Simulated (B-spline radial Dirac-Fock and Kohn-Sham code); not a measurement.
# X-ray scattering factor of U³⁷⁺

System: the U³⁷⁺ ion, [Kr] 4d10 4f9.

Input file task.json (cfg lists n, l and occupation; rrms is the nuclear radius in fm):

```json
{"items": [{
  "Z": 92,
  "q": 37,
  "cfg": [[1, 0, 2], [2, 0, 2], [2, 1, 6], [3, 0, 2], [3, 1, 6], [3, 2, 10], [4, 0, 2], [4, 1, 6], [4, 2, 10], [4, 3, 9]],
  "A": 238,
  "rrms": 5.8571,
  "do": ["scatter"],
  "s": [0.0, 0.05, 0.1, 0.15, 0.2, 0.25, 0.3, 0.35, 0.4, 0.45, 0.5, 0.6, 0.7, 0.8, 0.9, 1.0, 1.1, 1.2, 1.4, 1.6, 1.8, 2.0, 2.5, 3.0, 3.5, 4.0, 5.0, 6.0],
  "pz": [0, 0.1, 0.14, 0.2, 0.28, 0.4, 0.57, 0.81, 1.1, 1.6, 2.3, 3.2, 4.6, 6.5, 9.2, 13.0, 18.0, 26.0, 37.0, 52.0, 74.0],
  "hv_scatter": [1000, 5000, 8047.8, 17479.3, 30000, 100000, 200000, 500000]
}]}
```

Run with: `python xray_run.py task.json out`

Method: Dirac-Fock orbitals of the configuration average with a finite nucleus. Computed with a radial B-spline solver. f₀ is the Fourier transform of the spherical electron density, S the Waller-Hartree incoherent function, and s = sin θ/λ. The electron scattering factor follows from the Mott-Bethe formula f_e = 0.023934 Å⁻¹·(Z − f₀)/s².

| s (Å⁻¹) | f₀ | S | f_e (Å) |
| --- | --- | --- | --- |
| 0 | 55.000 | 0.000 | – |
| 0.05 | 54.930 | 0.050 | 354.891 |
| 0.1 | 54.722 | 0.201 | 89.222 |
| 0.15 | 54.377 | 0.449 | 40.021 |
| 0.2 | 53.900 | 0.790 | 22.797 |
| 0.25 | 53.295 | 1.220 | 14.822 |
| 0.3 | 52.570 | 1.733 | 10.486 |
| 0.35 | 51.732 | 2.320 | 7.868 |
| 0.4 | 50.789 | 2.975 | 6.165 |
| 0.45 | 49.753 | 3.688 | 4.993 |
| 0.5 | 48.632 | 4.450 | 4.152 |
| 0.6 | 46.182 | 6.089 | 3.046 |
| 0.7 | 43.531 | 7.825 | 2.367 |
| 0.8 | 40.768 | 9.599 | 1.916 |
| 0.9 | 37.977 | 11.366 | 1.596 |
| 1 | 35.234 | 13.092 | 1.359 |
| 1.1 | 32.602 | 14.756 | 1.175 |
| 1.2 | 30.127 | 16.347 | 1.028 |
| 1.4 | 25.775 | 19.306 | 0.809 |
| 1.6 | 22.293 | 21.995 | 0.652 |
| 1.8 | 19.633 | 24.463 | 0.535 |
| 2 | 17.650 | 26.743 | 0.445 |
| 2.5 | 14.510 | 31.687 | 0.297 |
| 3 | 12.388 | 35.569 | 0.212 |
| 3.5 | 10.478 | 38.535 | 0.159 |
| 4 | 8.761 | 40.838 | 0.125 |
| 5 | 6.345 | 44.230 | 0.082 |
| 6 | 5.132 | 46.637 | 0.058 |

f₀ starts at the number of electrons, 55, and has fallen to half at s ≈ 1.32 Å⁻¹. The sum of ⟨r²⟩ over the electrons is 3.788 bohr². For an ion f_e diverges as s goes to zero, because of the net charge.
